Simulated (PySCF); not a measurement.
**Finite-field polarisability of F- (fluorine, charge -1)**

[Ne], closed-shell 1S. All numbers are calculated (PySCF 2.14, the spin-free X2C one-electron Hamiltonian (Gaussian nucleus), in x2c-QZVPPall with one added diffuse shell each of s, p, d, f type (8s5p4d3f1g, 73 functions)). Frozen: 1s2. Energy changes in a uniform field (μhartree):

| axis | F (au) | HF | MP2 | CCSD | CCSD(T) |
| --- | --- | --- | --- | --- | --- |
| x | 0.0049 | -98.983 | -129.558 | -120.102 | -127.510 |
| x | 0.0098 | -396.222 | -518.725 | -480.850 | -510.557 |

Task: Derive α along x at CCSD(T) from the two fields.

Result: With ΔE = −αF²/2 − γF⁴/24, α = −(16 ΔE(F) − ΔE(2F))/(6F²) = 10.62 bohr³.

Task: And the mean polarisability at each level?

Result: HF 8.243, MP2 10.79, CCSD 10.00, CCSD(T) 10.62 bohr³.

The polarisability of an anion needs two sets of diffuse s and p functions; this basis lacks them, so these values show the method and not the converged property.
